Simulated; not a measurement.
CH7FO2Si2 can be A, `C[Si@H](O)[Si@H](O)F`, or B, `O[SiH2]C[SiH](O)F`.

Program: an electronic-structure code. Geometries: PBE0-D4/def2-TZVP. ΔE: electronic, gas phase. CCSD(T)/CBS adds triple-zeta CCSD(T) − MP2 to the extrapolated MP2 energy (def2 sets, frozen cores). Functionals use def2-TZVPP. B3LYP here is the variant with VWN-RPA as its local correlation; programs differ in this. One conformer a species, not always the lowest.

A:

```xyz
13

C    -1.0485   -0.4785    1.8054
Si   -0.5973    0.5545    0.3276
O    -1.7608    0.3559   -0.8313
Si    1.4335   -0.0630   -0.6878
O     1.0910    0.1343   -2.2865
F     1.7979   -1.6012   -0.4008
H    -1.0532   -1.5408    1.5541
H    -0.3355   -0.3189    2.6185
H    -2.0426   -0.2039    2.1673
H    -0.4934    1.9880    0.7371
H    -1.4588    0.4306   -1.7395
H     2.6715    0.6854   -0.3323
H     1.7961    0.0577   -2.9319
```

B:

Z-matrix (Å, degrees):
```
Si
C 1 1.857
O 1 1.666 2 105.2
H 1 1.489 2 112.2 3 119.0
H 1 1.487 2 111.4 3 -119.4
Si 2 1.861 1 114.2 3 42.5
H 2 1.096 1 108.9 3 -78.3
H 2 1.096 1 108.7 3 165.0
H 3 0.958 1 118.1 2 -179.6
O 6 1.626 2 111.0 1 -55.0
F 6 1.602 2 106.5 1 66.0
H 6 1.477 2 114.1 1 -176.6
H 10 0.967 6 113.9 2 35.8
```

(1) Which is lower in electronic energy at CCSD(T)/CBS, and by how much? (Best estimate.)

(2) Give E(B) − E(A) in kJ/mol with ωB97M-V, CCSD(T)/def2-TZVPP, B3LYP-D4, PBE-D4, B3LYP, MP2/def2-TZVPP, HF/def2-TZVPP. (Best estimate.)

Largest T1 diagnostic: 0.012.

Results:

(1) Computed: B, by 49.3 kJ/mol.

(2) The calculation gave: ωB97M-V -52.7, CCSD(T)/def2-TZVPP -50.9, B3LYP-D4 -42.4, PBE-D4 -32.7, B3LYP -38.8, MP2/def2-TZVPP -56.7, HF/def2-TZVPP -49.5. None reverses the order clearly.

From PBE to PBE0 (25 % exact exchange), in def2-TZVPP and without D4, E(B) − E(A) moves by −7.2 kJ/mol. The D4 term adds −3.6 kJ/mol with B3LYP and −1.7 kJ/mol with PBE0; it sums over pairs of atoms, weighted by their polarisabilities, and B3LYP, whose exchange is more repulsive, gets the larger term.

Wall times of runs on species here (13 atoms): PBE-D4/def2-TZVPP single point (2 runs), 4.5 to 7.5 s each on 2 threads, plus one NVIDIA H100 GPU for one of the runs; B3LYP-D4/def2-TZVPP single point (2 runs), 3.5 to 15 s each on 2 threads, plus one NVIDIA H100 GPU for one of the runs; wB97M-V/def2-TZVPP single point (2 runs), 6 to 29 s each on 2 threads, plus one NVIDIA H100 GPU for one of the runs; PBE0-D4/def2-TZVP vibrational analysis, 2.7 min on one NVIDIA H100 GPU, with 2 threads. The processor was AMD EPYC 7R13 (where recorded). Some hosts and some GPUs were shared, and the program was a development build.
